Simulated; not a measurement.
Program: an electronic-structure code. Geometries: PBE0-D4/def2-TZVP. ΔE: electronic, gas phase. CCSD(T)/CBS is the MP2 limit (def2-TZVPP, def2-QZVPP) plus CCSD(T) − MP2 in def2-TZVPP, frozen cores. Functionals use def2-TZVPP. B3LYP here is the variant with VWN-RPA as its local correlation; programs differ in this. HSE06 is defined as in plane-wave codes. def2 core potentials past Kr. For In outer-core shells are correlated without core-valence functions, which leaves a few kJ/mol of doubt a bond. Each species was taken in one conformer, which may not be the lowest.

Consider the redistribution: `O=C=[N][InH2]` + `[SiH3]NC=S` → `S=C[NH][InH2]` + `O=C=N[SiH3]`.

(1) Is it downhill or uphill in electronic energy at CCSD(T)/CBS, and by how much? (Best estimate.)

(2) What do these levels give: r2SCAN-D4, PBE0-D4, B3LYP-D4, r2SCANh-D4, r2SCAN0-D4, HSE06-D4, CAM-B3LYP-D4, B2PLYP, HSE06, CCSD/def2-SVP, MP2/CBS(def2), CCSD/CBS(def2)? (Estimate.)

Largest T1 diagnostic among the species: 0.018.

Answers

(1) The program gave: Nearly level: ΔE = -0.03 eV.

(2) The calculation gave: r2SCAN-D4 -0.05, PBE0-D4 -0.04, B3LYP-D4 -0.06, r2SCANh-D4 -0.05, r2SCAN0-D4 -0.04, HSE06-D4 -0.05, CAM-B3LYP-D4 -0.05, B2PLYP -0.05, HSE06 -0.05, CCSD/def2-SVP -0.05, MP2/CBS(def2) -0.05, CCSD/CBS(def2) -0.03 eV.

From BLYP to BHLYP (50 % exact exchange), in def2-TZVPP and without D4, ΔE moves by +0.05 eV. Leaving LDA and LC-ωPBE aside and taking each functional with its dispersion term where it has one, the values, not all of them listed here, spread over 0.06 eV, from BLYP-D4 to ωB97X-V. LDA lies −0.04 eV from PBE without D4.

Wall-clock times of runs on species here (6 to 9 atoms): BLYP-D4/def2-TZVPP single point (4 runs), 0.65 to 2.6 s each; CAM-B3LYP-D4/def2-TZVPP single point (4 runs), 1.1 to 4.3 s each; r2SCAN-D4/def2-TZVPP single point (4 runs), 1.2 to 6.5 s each; PBE0-D4/def2-TZVP vibrational analysis (4 runs), 26 s to 2.5 min each. They ran on 2 to 4 threads of Arm Neoverse V2 or Intel Xeon 6975P-C (where recorded). Some hosts were shared, so the times are rough. The program was a development build.
